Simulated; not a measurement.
The same redistribution along the group O, S, Se.

Calculated with an electronic-structure code (gas phase, PBE0-D4/def2-TZVP geometries, no zero-point term in ΔE). CCSD(T)/CBS is the MP2 limit (def2-TZVPP, def2-QZVPP) plus CCSD(T) − MP2 in def2-TZVPP, frozen cores. This one scheme is used for every species. Functionals use def2-TZVPP. For Ga, Se outer-core shells are correlated without core-valence functions, which leaves a few kJ/mol of doubt a bond. Scalar relativity is left out up to krypton. Each species was taken in one conformer, which may not be the lowest.

```
                                                             reaction  CCSD(T)/CBS(def2) (kJ/mol)
      `CCO[SiH3]` + `C=C[CH2][GaH2]` → `C=COCC` + `[SiH3][CH2][GaH2]`                           ?
      `CCS[SiH3]` + `C=C[CH2][GaH2]` → `C=CSCC` + `[SiH3][CH2][GaH2]`                          49
`CC[Se][SiH3]` + `C=C[CH2][GaH2]` → `C=C[Se]CC` + `[SiH3][CH2][GaH2]`                          56
```

(1) Fill in the missing values. (Best estimate.)

Largest T1 diagnostic: 0.013, for `C=C[CH2][GaH2]`.

## Answers

(1) The calculation gave: `CCO[SiH3]` + `C=C[CH2][GaH2]` → `C=COCC` + `[SiH3][CH2][GaH2]`: +96.7 kJ/mol.

Wall times of runs on species here: PBE0-D4/def2-TZVP vibrational analysis (6 runs), 2 to 6.6 min each. They ran on 2 to 4 threads of Arm Neoverse V1 or Arm Neoverse V2 (where recorded). Some shared hosts; development build.
